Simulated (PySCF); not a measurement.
1,4-Dioxane, C₄H₈O₂, SMILES C1COCCO1, here in the twist-boat form (D₂, no centre of inversion), not the chair that the real molecule takes. Atoms are numbered in the order given.

```xyz
14

C     -0.6731     1.1298    -0.3463
C      0.6731     1.1298     0.3463
O      1.4399     0.0000     0.0000
C      0.6731    -1.1298    -0.3463
C     -0.6731    -1.1298     0.3463
O     -1.4399     0.0000     0.0000
H     -1.2463     2.0266    -0.0612
H     -0.5191     1.1738    -1.4431
H      1.2463     2.0266     0.0612
H      0.5191     1.1738     1.4431
H      0.5191    -1.1738    -1.4431
H      1.2463    -2.0266    -0.0612
H     -1.2463    -2.0266     0.0612
H     -0.5191    -1.1738     1.4431
```
Charge 0, spin multiplicity 1.

Geometry optimised at PBE0-D3(BJ)/def2-SVP. The values are those of this twist-boat conformer alone.

Two levels are set side by side: PBE/pcSseg-1 (PySCF) and KT2/pcSseg-1 (PySCF). GIAO shifts against H2O (¹⁷O), TMS (¹H), TMS (¹³C) at the same level; non-relativistic, no solvent, atoms listed together averaged. Differences are taken from unrounded values.

```csv
quantity,PBE
"δ(¹³C) of C1, C2, C4, C5 (ppm)",69.6
"δ(¹⁷O) of O3, O6 (ppm)",26.2
```

Task: These are the PBE values. What does KT2 give? (Estimate from the structure and the level; the computed values follow.)

Result: 
| quantity | KT2 | PBE minus KT2 |
|---|---|---|
| δ(¹³C) of C1, C2, C4, C5 (ppm) | 68.1 | 1.5 |
| δ(¹⁷O) of O3, O6 (ppm) | 24.0 | 2.2 |

Rough cost on one machine, each run with all the roots and properties that it gave: KT2 against PBE within a factor of 2.
